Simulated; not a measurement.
A geometry optimisation was started from the structure below. C4H7F (intended: SMILES C/C=C(/C)F), torsions set: H6-C1-C2-C3 = 120 deg, F5-C3-C4-H10 = -60 deg.

```xyz
12

C      1.4929     1.0219     0.6696
C      0.1007     0.5546     0.3726
C     -0.1283    -0.5430    -0.3630
C     -1.5293    -0.9912    -0.6471
F      0.9117    -1.2654    -0.8620
H      1.6435     2.0460     0.2674
H      1.6663     1.0250     1.7665
H      2.2268     0.3387     0.1932
H     -0.7354     1.1261     0.7674
H     -1.7076    -1.0037    -1.7427
H     -2.2532    -0.2940    -0.1748
H     -1.6879    -2.0150    -0.2471
```
Charge 0, spin multiplicity 1.

### Question
Describe the outcome of relaxing it with PBE0-D3(BJ)/def2-TZVP, restricted.

### Answer
After 7 energy evaluations the energy has fallen by 4.03 kcal/mol and the intended bonds are there. The end point (Cs): minimum. The set torsions now read 121, -59°.

Final geometry:
```xyz
12

C      1.5198     1.0280     0.6736
C      0.1332     0.5704     0.3827
C     -0.1912    -0.4960    -0.3319
C     -1.5406    -1.0086    -0.6604
F      0.7826    -1.2683    -0.8647
H      1.6853     2.0419     0.2970
H      1.7055     1.0558     1.7516
H      2.2594     0.3705     0.2178
H     -0.6941     1.1471     0.7819
H     -1.6849    -1.0415    -1.7440
H     -2.3084    -0.3723    -0.2219
H     -1.6664    -2.0269    -0.2818
```

Bonds are judged by distance (1.2 times the sum of covalent radii, 1.32 for bridging hydrogen, 1.5 where pieces are held stiffly; atoms across a flat four-ring of two O, N, S or halogen bridges, and doubly bridged s-block atoms, are not joined).
